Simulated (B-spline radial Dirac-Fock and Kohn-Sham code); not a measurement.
Internal conversion coefficients of Hs at 500 keV

Z = 108 (hassium), transition energy 500 keV. Method: a Dirac-Hartree-Slater potential of the neutral atom with a Latter tail (no hole, which puts coefficients of high multipoles low close above an edge), finite nucleus with surface currents. Computed with a radial finite-basis atomic code. Subshells that would emit electrons below 1 keV are left out.

```
subshell  electron energy (keV)        E1        E2        E3        M2        M5
       K                 325.91    0.0171    0.0532     0.125      1.51      5.73
      L1                 465.15   0.00268    0.0168    0.0755     0.448      6.50
      L2                 466.05  0.000937    0.0345     0.237    0.0967      2.67
      L3                 474.96  0.000312   0.00558    0.0250    0.0179      5.95
      M1                 490.73  0.000637   0.00454    0.0223     0.118      2.11
      M2                 491.18  0.000247   0.00978    0.0701    0.0282     0.886
      M3                 493.32  8.96e-05   0.00173   0.00789   0.00568      2.18
      M4                 494.04  2.54e-06  3.25e-05  0.000197  0.000123    0.0752
      M5                 494.42  2.63e-06  1.03e-05  0.000136  6.66e-06    0.0633
      N1                 497.40  0.000183   0.00135   0.00676    0.0347     0.655
      N2                 497.62  7.11e-05   0.00287    0.0208   0.00833     0.271
      N3                 498.22  2.63e-05  0.000519   0.00238   0.00171     0.681
      N4                 498.57  8.75e-07  1.14e-05  6.93e-05  4.35e-05    0.0273
      N5                 498.67  9.07e-07  3.54e-06  4.80e-05  2.31e-06    0.0231
      N6                 499.13  3.87e-09  1.66e-08  1.49e-07  1.39e-08  0.000107
      N7                 499.16  5.64e-09  1.91e-08  6.76e-08  1.11e-08  3.00e-05
   total                           0.0224     0.133     0.603      2.28      28.4
```

Q: For a pure E3 transition, what fraction of decays emits a photon?

A: 1/(1 + α) = 0.624 with the total α = 0.603; the total includes the outer subshells that are not listed.
